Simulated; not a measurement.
Born–Oppenheimer molecular dynamics of C3H11FSi (16 atoms, charge 0, multiplicity 1). It starts at the highest image of a converged band. Of that band: Neighbouring images differ by up to 2.7 eV, so the band resolves the path poorly. A vibrational analysis at the climbing image gives one clearly imaginary mode, 1220i cm⁻¹: a first-order saddle point.

All numbers below come from an electronic-structure code, RKS BHLYP/6-31G*.

```json
{
  "ensemble": "NVE (velocity Verlet)",
  "time step": "0.5 fs",
  "steps asked": "200",
  "starting velocities drawn for": "300 K",
  "seed": "3739"
}
```

First frame:

```xyz
16
Properties=species:S:1:pos:R:3
Si 0.606 0.154 -0.185
F 1.638 -1.250 0.774
C 0.316 -1.111 -1.533
C -0.660 1.519 -0.552
H 1.861 0.924 -0.141
H 0.688 -0.859 1.352
C -0.404 -0.203 1.706
H 1.216 -1.679 -1.743
H -0.037 -0.638 -2.446
H -0.448 -1.822 -1.219
H -0.655 2.320 0.184
H -0.393 1.964 -1.512
H -1.680 1.149 -0.640
H -1.384 -0.399 1.287
H -0.307 -0.872 2.568
H -0.355 0.804 2.101
```

(1) What does the run give?

(2) What happens to the structure?

(3) How do temperature and energy run in time?

Answers

(1) The run went to its last step.

```yaml
steps_done: 200
time_covered: 100 fs
mean_temperature_over_the_second_half: 1803 K
spread_of_the_potential_energy_over_the_second_half: 15.0 meV per atom
mean_potential_energy_of_the_second_half_above_the_start: -169.9 meV per atom
```

The conserved energy stayed within 0.36 meV per atom of its start (net change 0.23 meV per atom), so the integration is sound. The kinetic energy rose, since the run started high on the potential surface and went downhill. It ends in pieces (C2H7FSi + CH4), so much of that is their flight and rotation, not heat. A run of 0.1 ps of so small a system gives no equilibrium averages. The orbitals stay closed-shell, which can raise the energy where a bond breaks towards radicals; this wasn't checked here.

(2) Between its relaxed ends the band would form Si1–C7, F2–H6 and break Si1–F2, H6–C7. These pairs go: Si1–C7 2.17 → 6.76 Å, F2–H6 1.18 → 6.76 Å, Si1–F2 1.99 → 1.76 Å, H6–C7 1.32 → 1.13 Å. In the last frame they stand as before the step (other bonds may differ from the relaxed reactants and products). It ends as C2H7FSi + CH4. Pairs count as bonded within 1.25 times the sum of covalent radii (0.12 Å more for H–H). The details hang on the random start.

(3) 
```
time (fs)  T (K)  potential energy less start (eV)  conserved less start (meV/atom)
      0.0    300                             0.000                             0.00
      8.0    118                             0.335                             0.35
     16.0    382                            -0.148                             0.05
     24.0    755                            -0.818                             0.30
     32.0   1389                            -1.970                             0.02
     40.0   1560                            -2.276                             0.26
     48.0   1984                            -3.046                             0.14
     56.0   1903                            -2.899                             0.17
     64.0   2001                            -3.076                             0.13
     72.0   1872                            -2.842                             0.17
     80.0   1634                            -2.411                             0.16
     88.0   1646                            -2.432                             0.19
     96.0   1713                            -2.554                             0.15
```

Run time: 7.9 min on 2 threads of Intel(R) Xeon(R) Platinum 8488C (Sapphire Rapids) (shared host), peak memory 0.25 GiB.
